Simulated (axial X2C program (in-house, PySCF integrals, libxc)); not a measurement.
# Levels of InAt⁻ by electron attachment to InAt (EOM-EA-CCSD)

Calculated with an axial X2C code built on PySCF integrals: two-component X2C with atomic mean-field Coulomb and Gaunt terms, Gaussian nuclei, basis At dyall-acv3z, In dyall-acv3z with contracted cores.

R = 2.879 Å (near the PBE0 minimum at charge 0 of the determinant lowest at the starting distance; the state shown can have its own minimum elsewhere).

Levels of InAt⁻ obtained by attaching an electron to InAt:

```tsv
Ω	binding energy (eV)	above lowest (cm⁻¹)	attached spinor	one-particle weight
1/2	0.457	0	80% In pπ, 8% At dπ	0.95
3/2	0.285	1381	78% In pπ, 8% At dπ, 6% In dπ	0.95
1/2	-0.295	6062	74% In pσ, 16% In sσ	0.98
1/2	-0.519	7867	74% In sσ, 10% In pσ	0.98
1/2	-0.673	9113	96% In pπ	0.99
3/2	-0.696	9297	97% In pπ	0.99
1/2	-1.303	14193	57% In pσ, 14% At pσ, 10% At sσ	0.97
```

**Question.** Take the first Ω = 1/2 and Ω = 3/2 rows of π character: how far apart are they, and which lies lower?

**Answer.** E(3/2) − E(1/2) = 1381 − 0 = 1381 cm⁻¹ at EOM-EA-CCSD: regular, Ω = 1/2 lower. Splittings at this level can be off by ten to twenty per cent.

Negative binding energies belong to unbound states, resonances or levels that the basis set holds; within some tenths of an eV of zero the sign is not settled.

This point took 17 s on 1 thread of Arm Neoverse N1, on a shared host.

Reference electrons by ω block (each with its −ω partner): 1/2: 39, 3/2: 20, 5/2: 7, 7/2: 1. 10 electrons of InAt correlated (inner shells frozen), 92 natural virtual spinors (a truncated set); levels can be off by some tenths of an eV. Roots sought by Ω: (1/2: 5, 3/2: 4, 5/2: 2, 7/2: 1); rows need 60 % one-particle weight and stop where some Ω has no more roots. Missing are any skipped roots, higher Ω and states of a further excitation; these come out far too high here and may in truth be low or lowest. T1 of the reference 0.014 (Lee–Taylor). Number of frozen shells: At 5 s, 4 p, 3 d, 1 f; In 4 s, 3 p, 2 d.
